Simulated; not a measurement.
Mt I, configuration [Rn] 5f14 6d7 7s2 (a chosen configuration; the ground configuration is not known). All-electron calculation, Dirac Kohn-Sham, PBE, spin-unpolarised, spherical densities, point nucleus; open shells fill j = l - 1/2 first. Program: a radial shooting solver on a logarithmic mesh with Libxc functionals.

Unscreened Slater integrals over Kohn-Sham orbitals (cm^-1). Large and small components are both included. Empty in this configuration: 7p1/2.

\begin{tabular}{lr}
integral & value \\ \hline
F0(6d5/2,6d5/2) & 95649 \\
F2(6d5/2,6d5/2) & 49135 \\
F4(6d5/2,6d5/2) & 32259 \\
F0(6d5/2,6d3/2) & 99977 \\
F2(6d5/2,6d3/2) & 51401 \\
G2(6d5/2,6d3/2) & 51110 \\
G4(6d5/2,6d3/2) & 33684 \\
F0(6d5/2,7s1/2) & 81365 \\
G2(6d5/2,7s1/2) & 31896 \\
F0(6d5/2,6p3/2) & 113540 \\
F2(6d5/2,6p3/2) & 53473 \\
G1(6d5/2,6p3/2) & 59830 \\
G3(6d5/2,6p3/2) & 37271 \\
F0(6d5/2,7p1/2) & 65474 \\
G3(6d5/2,7p1/2) & 15169 \\
F0(6d3/2,6d3/2) & 104940 \\
F2(6d3/2,6d3/2) & 54518 \\
F0(6d3/2,7s1/2) & 83717 \\
G2(6d3/2,7s1/2) & 28812 \\
F0(6d3/2,6p3/2) & 121030 \\
F2(6d3/2,6p3/2) & 59865 \\
G1(6d3/2,6p3/2) & 70859 \\
G3(6d3/2,6p3/2) & 44102 \\
F0(6d3/2,7p1/2) & 66665 \\
G1(6d3/2,7p1/2) & 18966 \\
F0(7s1/2,7s1/2) & 73588 \\
F0(7s1/2,6p3/2) & 90014 \\
G1(7s1/2,6p3/2) & 12541 \\
F0(7s1/2,7p1/2) & 61643 \\
G1(7s1/2,7p1/2) & 37990 \\
F0(6p3/2,6p3/2) & 148410 \\
F2(6p3/2,6p3/2) & 81144 \\
F0(6p3/2,7p1/2) & 69610 \\
G2(6p3/2,7p1/2) & 4308.9 \\
F0(7p1/2,7p1/2) & 54215 \\
\end{tabular}

The run behind this took 0.36 s (wall time) on one thread of Arm Neoverse N1. The host was shared with other jobs.
